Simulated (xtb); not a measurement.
xtb input (GFN2-xTB):

```bash
xtb mol.xyz --gfn 2 --sp --chrg -1 --uhf 1
```
mol.xyz:
```
4

Si     0.02215711    -0.33186367    -0.14374863
O      1.57238867    -0.27774281    -0.21881858
F     -0.64318888    -0.11153209     1.35865699
F     -0.78895656     0.87464696    -0.94054261
```

Output:

```
           -------------------------------------------------
          |                Calculation Setup                |
           -------------------------------------------------

           -------------------------------------------------
          |                 G F N 2 - x T B                 |
           -------------------------------------------------

        Reference                      10.1021/acs.jctc.8b01176
      * Hamiltonian:
        H0-scaling (s, p, d)           1.850000    2.230000    2.230000
        zeta-weighting                 0.500000
      * Dispersion:
        s8                             2.700000
        a1                             0.520000
        a2                             5.000000
        s9                             5.000000
      * Repulsion:
        kExp                           1.500000    1.000000
        rExp                           1.000000
      * Coulomb:
        alpha                          2.000000
        third order                    shell-resolved
        anisotropic                    true
        a3                             3.000000
        a5                             4.000000
        cn-shift                       1.200000
        cn-exp                         4.000000
        max-rad                        5.000000

          ...................................................
          :                      SETUP                      :
          :.................................................:
          :  # basis functions                  22          :
          :  # atomic orbitals                  21          :
          :  # shells                            9          :
          :  # electrons                        25          :
          :  max. iterations                   250          :
          :  Hamiltonian                  GFN2-xTB          :
          :  restarted?                      false          :
          :  GBSA solvation                  false          :
          :  PC potential                    false          :
          :  electronic temp.          300.0000000     K    :
          :  accuracy                    1.0000000          :
          :  -> integral cutoff          0.2500000E+02      :
          :  -> integral neglect         0.1000000E-07      :
          :  -> SCF convergence          0.1000000E-05 Eh   :
          :  -> wf. convergence          0.1000000E-03 e    :
          :  Broyden damping             0.4000000          :
          :  net charge                         -1          :
          :  unpaired electrons                  1          :
          ...................................................

 iter      E             dE          RMSdq      gap      omega  full diag
   1    -15.5968590 -0.155969E+02  0.879E+00    4.34       0.0  T
   2    -15.6182905 -0.214315E-01  0.694E+00    4.35       1.0  T
   3    -15.6197120 -0.142152E-02  0.391E+00    4.44       1.0  T
   4    -15.6193787  0.333309E-03  0.114E+00    4.50       1.0  T
   5    -15.6200256 -0.646920E-03  0.466E-01    4.52       1.0  T
   6    -15.6199513  0.742906E-04  0.294E-01    4.52       1.0  T
   7    -15.6200370 -0.856950E-04  0.881E-02    4.53       1.0  T
   8    -15.6200576 -0.206427E-04  0.646E-03    4.53       7.7  T
   9    -15.6200577 -0.330656E-07  0.351E-03    4.53      14.2  T
  10    -15.6200577 -0.270522E-07  0.266E-04    4.53     187.7  T
  11    -15.6200577 -0.130290E-09  0.872E-05    4.53     573.1  T

   *** convergence criteria satisfied after 11 iterations ***

         #    Occupation            Energy/Eh            Energy/eV
      -------------------------------------------------------------
         1        2.0000           -0.6106065             -16.6154
       ...           ...                  ...                  ...
         7        2.0000           -0.2784061              -7.5758
         8        2.0000           -0.2706382              -7.3644
         9        2.0000           -0.2646920              -7.2026
        10        2.0000           -0.2354004              -6.4056
        11        2.0000           -0.1923340              -5.2337
        12        2.0000           -0.1873019              -5.0967
        13        1.0000           -0.0514818              -1.4009 (HOMO)
        14                          0.1148850               3.1262 (LUMO)
        15                          0.1644408               4.4747
        16                          0.2052430               5.5849
        17                          0.3182993               8.6614
        18                          0.3263729               8.8811
       ...                                ...                  ...
        21                          1.1315719              30.7916
      -------------------------------------------------------------
                  HL-Gap            0.1663667 Eh            4.5271 eV
             Fermi-level           -0.0438451 Eh           -1.1931 eV

 SCC (total)                   0 d,  0 h,  0 min,  0.002 sec
 SCC setup                      ...        0 min,  0.000 sec (  3.041%)
 Dispersion                     ...        0 min,  0.000 sec (  1.456%)
 classical contributions        ...        0 min,  0.000 sec (  0.580%)
 integral evaluation            ...        0 min,  0.000 sec ( 18.499%)
 iterations                     ...        0 min,  0.001 sec ( 51.371%)
 molecular gradient             ...        0 min,  0.000 sec ( 21.913%)
 printout                       ...        0 min,  0.000 sec (  2.861%)

         :::::::::::::::::::::::::::::::::::::::::::::::::::::
         ::                     SUMMARY                     ::
         :::::::::::::::::::::::::::::::::::::::::::::::::::::
         :: total energy             -15.580396585118 Eh    ::
         :: gradient norm              0.037613934037 Eh/a0 ::
         :: HOMO-LUMO gap              4.527069164797 eV    ::
         ::.................................................::
         :: SCC energy               -15.620057619652 Eh    ::
         :: -> isotropic ES            0.210735524520 Eh    ::
         :: -> anisotropic ES         -0.001629680907 Eh    ::
         :: -> anisotropic XC         -0.004977282043 Eh    ::
         :: -> dispersion             -0.001916280671 Eh    ::
         :: repulsion energy           0.039661034534 Eh    ::
         :: add. restraining           0.000000000000 Eh    ::
         :: total charge              -1.000000000000 e     ::
         :::::::::::::::::::::::::::::::::::::::::::::::::::::

           -------------------------------------------------
          |                Property Printout                |
           -------------------------------------------------

    * Orbital Energies and Occupations

         #    Occupation            Energy/Eh            Energy/eV
      -------------------------------------------------------------
         1        2.0000           -0.6106065             -16.6154
         2        2.0000           -0.5601933             -15.2436
         3        2.0000           -0.4365512             -11.8792
         4        2.0000           -0.3416694              -9.2973
         5        2.0000           -0.2859618              -7.7814
         6        2.0000           -0.2790380              -7.5930
         7        2.0000           -0.2784061              -7.5758
         8        2.0000           -0.2706382              -7.3644
         9        2.0000           -0.2646920              -7.2026
        10        2.0000           -0.2354004              -6.4056
        11        2.0000           -0.1923340              -5.2337
        12        2.0000           -0.1873019              -5.0967
        13        1.0000           -0.0514818              -1.4009 (HOMO)
Note: The following floating-point exceptions are signalling: IEEE_DENORMAL
normal termination of xtb
        14                          0.1148850               3.1262 (LUMO)
        15                          0.1644408               4.4747
        16                          0.2052430               5.5849
        17                          0.3182993               8.6614
        18                          0.3263729               8.8811
        19                          0.6662838              18.1305
        20                          1.0837025              29.4890
        21                          1.1315719              30.7916
      -------------------------------------------------------------
                  HL-Gap            0.1663667 Eh            4.5271 eV
             Fermi-level           -0.0438451 Eh           -1.1931 eV

     #   Z          covCN         q      C6AA      α(0)
     1  14 Si       2.179     0.424   182.111    28.842
     2   8 O        0.771    -0.617    26.588     6.911
     3   9 F        0.704    -0.404    13.582     4.352
     4   9 F        0.704    -0.404    13.582     4.352

 Mol. C6AA /au·bohr⁶  :        633.944898
 Mol. C8AA /au·bohr⁸  :      26605.324298
 Mol. α(0) /au        :         44.455551

Wiberg/Mayer (AO) data.
largest (>0.10) Wiberg bond orders for each atom

 ---------------------------------------------------------------------------
     #   Z sym  total        # sym  WBO       # sym  WBO       # sym  WBO
 ---------------------------------------------------------------------------
     1  14 Si   3.643 --     2 O    1.861     4 F    0.891     3 F    0.891
     2   8 O    1.976 --     1 Si   1.861
     3   9 F    0.983 --     1 Si   0.891
     4   9 F    0.983 --     1 Si   0.891
 ---------------------------------------------------------------------------

Topologies differ in total number of bonds
Writing topology from bond orders to xtbtopo.mol

molecular dipole:
                 x           y           z       tot (Debye)
 q only:       -0.723      -0.525      -0.179
   full:       -0.996      -0.104       0.019       2.546
molecular quadrupole (traceless):
                xx          xy          yy          xz          yz          zz
 q only:       -4.372       2.764       4.352       1.415       2.015       0.021
  q+dip:       -4.186       3.475       4.233       1.708       1.923      -0.047
   full:       -5.497       3.147       4.501       1.727       1.540       0.996

           -------------------------------------------------
          | TOTAL ENERGY              -15.580396585118 Eh   |
          | GRADIENT NORM               0.037613934037 Eh/α |
          | HOMO-LUMO GAP               4.527069164797 eV   |
           -------------------------------------------------

------------------------------------------------------------------------
------------------------------------------------------------------------
 total:
 SCF:
```
